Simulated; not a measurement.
Input (RI-MP2/def2-QZVPPD):
A basis named .json is the Basis Set Exchange file of that set.

Input:
```yaml
crystal:
  periodic: [false, false, false]
  atoms:
    - {symbol: Mo, position_ang: [0.04057391, 0.00758970, 0.01736898]}
    - {symbol: H, position_ang: [-0.63584112, -1.52723350, -0.27210965]}
    - {symbol: H, position_ang: [-1.06826297, 1.20846624, -0.45738752]}
basis:
  gaussian:
    orbitals: def2-QZVPPD.json
    fitting: {mean_field: def2-universal-jkfit, correlation: def2-QZVPPD-RIFIT.json}
total_charge: 1
magnetization: {spin_polarized: true, initial_magnetization: 3}
correlation: {method: mp2, electrons: outside_noble_gas}
```

End of the output:

```
382 factors; integrals over basis functions are off by at most 1.9e0 eV
mean field: 0.25 GiB planned
mean field evaluation 1: about -1858.9062 eV, gradient 1.7e1 eV
mean field evaluation 2: about -1860.0949 eV, gradient 5.6e0 eV
mean field evaluation 4: about -1860.4035 eV, gradient 1.3e0 eV
mean field evaluation 8: about -1860.7072 eV, gradient 4.8e-1 eV
mean field evaluation 16: about -1860.1869 eV, gradient 1.1e0 eV
mean field evaluation 32: about -1860.7539 eV, gradient 2.1e-6 eV
mean field evaluation 64: about -1860.7274 eV, gradient 2.4e0 eV
mean field evaluation 96: about -1860.4081 eV, gradient 1.3e0 eV
mean field -1860.75390481 eV, -68.3814447374 hartree, gradient 1.4e-6 eV, S^2 3.957348; 17 other end points of the search recorded, 0 dependent functions left out
4 core orbitals not correlated
reference -1860.75390481 eV, -68.3814447374 hartree; 5, 2 occupied and 138, 141 virtual orbitals, 382 factors
second order -3.51496217 eV of doubles, -0.00000000 eV of singles
Total energy: -1864.26886697 eV, -68.5106172144 hartree
```

The determinant is spin-contaminated: <S^2> is 3.96 against 3.75 for a pure state.
